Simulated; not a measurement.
Reaction (redistribution): `[CH3][Ga]([CH3])[SiH3]` + `[NH]=[Mo](=[NH])([OH])[F]` → `[CH3][GaH][SiH3]` + `C[O][Mo](=[NH])(=[NH])[F]`

Isolated molecules relaxed with PBE0-D4/def2-TZVP; ΔE leaves out vibrations. CBS: MP2 limit from def2 TZ/QZ plus the TZ coupled-cluster correction, frozen cores. DFT in def2-TZVPP. B3LYP here is the variant with VWN-RPA as its local correlation; programs differ in this. HSE06 is defined as in plane-wave codes. def2 core potentials past Kr. For Ga, Mo outer-core shells are correlated without core-valence functions, which leaves a few kJ/mol of doubt a bond. Scalar relativity is left out up to krypton. Each species was taken in one conformer, which may not be the lowest.

`[CH3][Ga]([CH3])[SiH3]`:

```xyz
13

C     1.425    0.549   -1.394
Ga   -0.050    0.052   -0.179
C    -1.849   -0.344   -0.891
Si    0.390   -0.158    2.198
H     1.909    1.468   -1.053
H     2.192   -0.232   -1.385
H     1.088    0.690   -2.423
H    -1.942   -1.426   -1.032
H    -2.638   -0.040   -0.200
H    -2.016    0.131   -1.860
H     1.477    0.747    2.669
H     0.826   -1.552    2.513
H    -0.812    0.115    3.037
```

`[NH]=[Mo](=[NH])([OH])[F]`:

```xyz
8

N     1.453   -0.319    0.208
Mo   -0.087    0.189   -0.369
N    -1.208   -1.108   -0.259
O    -0.716    1.572    0.743
F     0.084    0.696   -2.155
H     2.080   -1.018    0.583
H    -1.510   -2.051   -0.060
H    -0.096    2.039    1.308
```

`[CH3][GaH][SiH3]`:

Cartesian coordinates in Å:
```
C -1.571 -1.050 -0.225
Ga -0.401 0.493 -0.593
Si 1.719 0.740 0.545
H -1.209 -1.678 0.589
H -1.650 -1.664 -1.128
H -2.582 -0.707 0.013
H -0.882 1.555 -1.657
H 2.582 -0.450 0.290
H 2.488 1.950 0.144
H 1.506 0.809 2.021
```

`C[O][Mo](=[NH])(=[NH])[F]`:

Cartesian coordinates in Å:
```
C 1.422 -0.337 1.335
O 0.125 0.144 1.098
Mo -1.069 0.041 -0.325
N -1.424 1.636 -0.861
N -0.292 -0.833 -1.594
F -2.656 -0.829 0.134
H 2.140 0.485 1.261
H 1.464 -0.749 2.347
H 1.695 -1.119 0.619
H -1.464 2.437 -1.473
H 0.060 -0.876 -2.541
```

CCSD(T)/CBS gives +84.6 kJ/mol.

Task: Another level gave +64.8 kJ/mol. Which?
A. B3LYP/def2-TZVPP
B. HSE06-D4/def2-TZVPP
C. HF/def2-TZVPP
D. MP2/def2-TZVPP

Result: C. HF/def2-TZVPP 64.8, HSE06-D4 79.3, B3LYP 73.3, MP2/def2-TZVPP 86.8 kJ/mol.

Largest T1 diagnostic among the species: 0.022, so the coupled-cluster value is less sure than usual.

At CCSD(T), def2-SVP lies −27.8 kJ/mol from the extrapolated value and def2-TZVPP −3.7 kJ/mol. In def2-TZVPP, CCSD(T) changes the Hartree–Fock value by +16.1 kJ/mol (the triples alone add −0.1 kJ/mol) and MP2 changes it by +22.1 kJ/mol. Leaving LDA and LC-ωPBE aside and taking each functional with its dispersion term where it has one, the values, not all of them listed here, spread over 12.7 kJ/mol, from B97M-V to PBE-QIDH.

CCSD(T)/CBS has its own doubt, a few kJ/mol and more with outer-core shells, so smaller differences from it don't rank the levels.

Wall times of runs on species here (8 to 13 atoms): LC-wPBE/def2-TZVPP single point (2 runs), 3.9 to 4.1 s each on 4 threads; PBE0-D4/def2-TZVPP single point (4 runs), 1.3 to 4.9 s each on 2 to 4 threads; CCSD(T)/def2-SVP single point (4 runs), 4.5 to 31 s each on 2 to 4 threads; B97M-V/def2-TZVPP single point (4 runs), 3.1 to 16 s each on 2 to 4 threads; PBE0-D4/def2-TZVP vibrational analysis (4 runs), 51 s to 3.9 min each on 2 to 4 threads; CCSD(T)/def2-TZVPP single point (4 runs), 48 s to 14 min each on 2 to 4 threads. They ran on Arm Neoverse V1 or Intel Xeon 6975P-C (where recorded). Some hosts were shared with other jobs. The program was a development build.
